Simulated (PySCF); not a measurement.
cis-[V(CN)2(H2O)4]+ holds V(III), d2, at total charge +1. The structure is a PBE0-D3(BJ)/def2-SVP geometry optimised for multiplicity 3; coordination octahedral, point group C1, metal–donor distances 2.04–2.11 Å.

```
17

V     0.000    0.000    0.000
C     2.026   -0.241   -0.005
N     3.158   -0.517   -0.006
O    -2.109   -0.011   -0.012
H    -2.528    0.864    0.021
H    -2.755   -0.636   -0.367
C    -0.244    2.026    0.020
N    -0.521    3.157    0.064
O    -0.015   -2.113    0.023
H    -0.631   -2.738    0.428
H     0.861   -2.531    0.001
O     0.145    0.139    2.030
H     1.013   -0.092    2.400
H    -0.103    0.999    2.407
O     0.137    0.141   -2.027
H     0.994   -0.106   -2.414
H    -0.110    0.999   -2.408
```

Method (PySCF 2.14, density fitting): CASSCF(2,5) with orbitals averaged over all microstates of the shell, strongly contracted NEVPT2 on the averaged canonical orbitals; basis x2c-TZVPall on the metal, x2c-SVPall elsewhere; spin-free X2C; gas phase; spin-orbit coupling by state interaction with the mean-field operator over all roots.

What is the ground state?

3T1g-like (S = 1, orbital degeneracy 1), with 2.0 electrons in the lower (t2g-type) set and 0.0 in the upper (eg-type) set, by NEVPT2.

List the excited states of the same spin.

By NEVPT2, the lowest six: 3T1g-like at 2242 cm⁻¹; 3T1g-like at 2992 cm⁻¹; 3T2g-like at 18732 cm⁻¹ (534 nm); 3T2g-like at 20868 cm⁻¹ (479 nm); 3T2g-like at 21469 cm⁻¹ (466 nm); 3T1g-like at 29377 cm⁻¹ (340 nm). The strongest, at 29377 cm⁻¹, has f = 1.4e-04.

Which is the lowest state of another spin?

1T2g-like at 11506 cm⁻¹ by NEVPT2; CASSCF alone puts it at 13639 cm⁻¹ above the same ground state.

What ligand-field parameters describe the result?

At CASSCF level (the NEVPT2 levels don't fit a ligand-field model well): orbital energies 0, 470, 1396, 17161, 19340 cm⁻¹; 10Dq = 17629 cm⁻¹ (difference of the means of two sets cut by energy, which in a strongly distorted field needn't be the cubic ones); B = 931 cm⁻¹; C = 3533 cm⁻¹; B over its free-ion value at the same level 0.857; rms of the fit 164 cm⁻¹; ζ = 187 cm⁻¹ (free ion 209).

What are the magnetic parameters?

The ground multiplet follows a spin Hamiltonian with S = 1, g = 1.829, 1.881, 1.962, D = 5.31 cm⁻¹, E/|D| = 0.21 (spin-orbit part alone); the lowest levels hold 100 % of the spin-free ground state. μeff is 2.80 μB at 300 K and 2.61 μB at 10 K; the spin-only value is 2.83 μB.

NEVPT2 lifts 3T2g-like from 16079 to 18732 cm⁻¹; on the d shell alone it tends to overshoot states that fill the eg-type orbitals. NEVPT2 on the d shell alone tends to put d–d bands too high for such charged or covalently bound ions.

The job took 37 s on one thread of Arm Neoverse N1 (shared host), with 200 basis functions and a peak of 0.6 GiB, launched as `OMP_NUM_THREADS=1 python lf_run.py task.json out`.
